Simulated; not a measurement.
`N#[C][Sn]([F])([F])[C]#N` + acetaldehyde → `N#[C][SnH]([F])[F]` + `CC(=O)C#N`  (formal exchange of groups at the Sn–C bond)

Isolated molecules relaxed with PBE0-D4/def2-TZVP; ΔE leaves out vibrations. CCSD(T)/CBS is the MP2 limit (def2-TZVPP, def2-QZVPP) plus CCSD(T) − MP2 in def2-TZVPP, frozen cores. This one scheme is used for every species. Functionals use def2-TZVPP. HSE06 is defined as in plane-wave codes. Elements past krypton have def2 core potentials. For Sn outer-core shells are correlated without core-valence functions, which leaves a few kJ/mol of doubt a bond.

```tsv
level	ΔE (eV)
PBE-D4	-0.06
BLYP-D4	-0.02
r2SCAN-D4	-0.04
HSE06-D4	-0.02
BHLYP-D4	0.05
ωB97X-V	0.04
LC-ωPBE	0.02
MP2/def2-SVP	0.03
```

Problem. What does CCSD(T)/CBS give? (Best estimate.)

Solution. Computed: +0.14 eV. The listed levels differ from it by -0.20, -0.16, -0.18, -0.16, -0.09, -0.10, -0.12, -0.11 eV.

Largest T1 diagnostic among the species: 0.015.

At CCSD(T), def2-SVP lies −0.11 eV from the extrapolated value and def2-TZVPP −0.01 eV. Leaving LDA and LC-ωPBE aside and taking each functional with its dispersion term where it has one, the values, not all of them listed here, spread over 0.12 eV, from PBE-D4 to B2PLYP. LDA lies −0.16 eV from PBE without D4.

CCSD(T)/CBS has its own doubt, a few kJ/mol and more with outer-core shells, so smaller differences from it don't rank the levels.

Wall-clock times of runs on species here (6 to 8 atoms): LC-wPBE/def2-TZVPP single point (2 runs), 0.8 to 1.9 s each on 2 to 4 threads; PBE0-D4/def2-TZVP vibrational analysis (4 runs), 21 s to 4 min each on 2 to 4 threads, plus one NVIDIA H100 GPU for one of the runs. They ran on AMD EPYC 7R13 or Arm Neoverse V1 (where recorded). Some hosts and some GPUs were shared, so the times are rough. The program was a development build.
